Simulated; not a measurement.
Q: The mean radii <r> (bohr) of the occupied orbitals of an atom or ion are listed with their occupations. All-electron calculation, scalar-relativistic Kohn-Sham, LDA (Slater exchange, Perdew-Wang correlation), spin-polarised, spherical densities, point nucleus. Program: a radial shooting solver on a logarithmic mesh with Libxc functionals.

| orbital | occ. | <r> |
|---|---|---|
| 1s down | 1 | 0.01138 |
| 1s up | 1 | 0.01138 |
| 2s down | 1 | 0.04778 |
| 2s up | 1 | 0.04778 |
| 2p down | 3 | 0.04635 |
| 2p up | 3 | 0.04635 |
| 3s up | 1 | 0.1239 |
| 3s down | 1 | 0.1239 |
| 3p up | 3 | 0.1312 |
| 3p down | 3 | 0.1312 |
| 3d up | 5 | 0.1202 |
| 3d down | 5 | 0.1202 |
| 4s down | 1 | 0.2655 |
| 4s up | 1 | 0.2655 |
| 4p down | 3 | 0.2919 |
| 4p up | 3 | 0.2919 |
| 4d down | 5 | 0.3014 |
| 4d up | 5 | 0.3014 |
| 4f down | 7 | 0.2898 |
| 4f up | 7 | 0.2898 |
| 5s up | 1 | 0.5339 |
| 5s down | 1 | 0.5339 |
| 5p up | 3 | 0.6102 |
| 5p down | 3 | 0.6102 |
| 5d up | 5 | 0.7020 |
| 5d down | 5 | 0.7020 |
| 6s down | 1 | 1.169 |
| 6s up | 1 | 1.169 |
| 6p down | 3 | 1.503 |
| 6p up | 3 | 1.503 |
| 5f down | 7 | 0.9905 |
| 5f up | 7 | 0.9906 |
| 7s up | 1 | 3.152 |
| 7s down | 1 | 3.150 |
| 6f up | 1 | 16.58 |

Name the element and its charge. Open shells, if any, are filled with parallel spins first.

A: Z = 103, lawrencium, charge 0: Lr in [Rn] 5f14 7s2 6f1. The 1s radius gives Z: for a bare nucleus <r> = (2 gamma + 1)/(2Z) with gamma = sqrt(1 - (Z/c)^2), 0.01126 bohr for Z = 103, and screening makes it slightly larger (0.01138 here). The occupations add up to 103, and the charge is Z minus that.

The calculation behind this took 0.63 s of wall time on one thread (processor not recorded).
